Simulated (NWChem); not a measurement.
System: C2H3FO2Si; SMILES O=C1O[SiH2][C@H]1F

```xyz
9

O     -1.0933     1.8195    -0.1628
C     -0.6475     0.7424     0.0540
O     -1.3260    -0.4432    -0.0193
Si     0.0927    -1.4323    -0.0354
C      0.7738     0.2844     0.4341
F      1.7858     0.9257    -0.1935
H      0.4123    -1.9487    -1.3890
H      0.0375    -2.5052     0.9889
H      0.8826     0.3853     1.5310
```
Atoms are numbered in this order, from 1.

Level: PBE0/def2-SVP (NWChem), optimised geometry, unscaled harmonic frequencies. 

| frequency (cm⁻¹) | IR intensity (km/mol) |
|---|---|
| 114 | 0.7 |
| 245 | 4.3 |
| 266 | 7.8 |
| 490 | 7.1 |
| 531 | 12.7 |
| 548 | 16.1 |
| 655 | 25.3 |
| 707 | 4.9 |
| 750 | 30.8 |
| 763 | 94.4 |
| 851 | 61.6 |
| 909 | 30.2 |
| 964 | 138.8 |
| 1113 | 9.8 |
| 1171 | 294.8 |
| 1222 | 22.4 |
| 1365 | 7.4 |
| 1972 | 434.0 |
| 2283 | 62.6 |
| 2300 | 92.8 |
| 3063 | 5.0 |

| Item | Value |
|---|---|
| zero-point energy | 31.8 kcal/mol |
| thermal correction to the enthalpy at 298.15 K (with zero-point energy) | 36.1 kcal/mol |
| heat capacity Cv | 20.5 cal/(mol K) |
| entropy at 298.15 K and 1 atm (symmetry number 1) | 77.0 cal/(mol K) |
| dipole moment | 4.18 D |

Rigid rotor and harmonic oscillator.
